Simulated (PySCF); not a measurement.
Consider methyl cyanoacetate, `COC(=O)CC#N` (C4H5NO2). Numbering: `[CH3:1][O:2][C:3](=[O:4])[CH2:5][C:6]#[N:7]`

Energies: M06-2X/def2-TZVP (PySCF, density fitting, integration grid level 3) on PBE0-D3(BJ)/def2-SVP structures. Thermal corrections: GFN2-xTB frequencies, unscaled, ideal gas at 298.15 K and 1 bar, quasi-RRHO entropy. These were taken at the GFN2-xTB minima.

Rank these bonds by dissociation enthalpy, weakest first.
A. C3–C5
B. C1–H
C. C5–H

A (351 kJ/mol), C (378 kJ/mol), B (416 kJ/mol).

Not ranked, since the method can't order them against a listed neighbour: O2–C3 (427 kJ/mol).

For C5–H, what are ΔE (electronic) and ΔG(298 K) of the homolysis?

ΔE = 406 and ΔG = 343 kJ/mol, beside ΔH = 378 kJ/mol. The radicals are `COC(=O)[CH]C#N` and H•.

Caveats: the order of C1–H and O2–C3 (ΔE differs by -4, ΔH by -11, ΔG by 12 kJ/mol) hangs on zero-point and thermal terms; radicals beside a multiple bond are drawn in one resonance form, and their spin spreads.

The PySCF run behind this (12 atoms in its input) took 9.8 min on one thread of Arm Neoverse V2, with a peak memory of 0.9 GiB. The host was shared with other jobs, which can slow a run.
